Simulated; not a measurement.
Calculated with an electronic-structure code (gas phase, PBE0-D4/def2-TZVP geometries, no zero-point term in ΔE). CBS: MP2 limit from def2 TZ/QZ plus the TZ coupled-cluster correction, frozen cores. DFT in def2-TZVPP. HSE06 is defined as in plane-wave codes. Scalar relativity is left out up to krypton. Each species was taken in one conformer, which may not be the lowest.

Reaction (cleavage of the Si–Si bond): `BN(C=C)[SiH2][SiH3]` + `C[O][Zn][OH]` → `C[O][Zn][O][SiH3]` + `BN([SiH3])C=C`

Q: Is it downhill or uphill in electronic energy at CCSD(T)/CBS, and by how much? (An estimate is asked.)

A: Computed: Downhill: ΔE = -108.9 kJ/mol.

Q: What do these levels give: HSE06-D4, CAM-B3LYP-D4, revPBE, r2SCAN0, BHLYP, SCS-MP2/def2-TZVPP? (Estimate.)

A: the program gave: HSE06-D4 -89.6, CAM-B3LYP-D4 -114.4, revPBE -83.3, r2SCAN0 -108.7, BHLYP -127.2, SCS-MP2/def2-TZVPP -123.8 kJ/mol.

Largest T1 diagnostic among the species: 0.017.

At CCSD(T), def2-SVP lies −13.3 kJ/mol from the extrapolated value and def2-TZVPP −2.1 kJ/mol. Leaving LDA and LC-ωPBE aside and taking each functional with its dispersion term where it has one, the values, not all of them listed here, spread over 43.2 kJ/mol, from BHLYP-D4 to revPBE-D4.

Wall-clock times of runs on species here: PBE0-D4/def2-TZVP vibrational analysis (4 runs), 61 s to 1.9 min each. They ran on 2 to 4 threads of AMD EPYC 7R13 or Arm Neoverse V1 (where recorded), plus one NVIDIA H100 GPU for 3 of the runs. Some shared hosts and GPUs; development build.
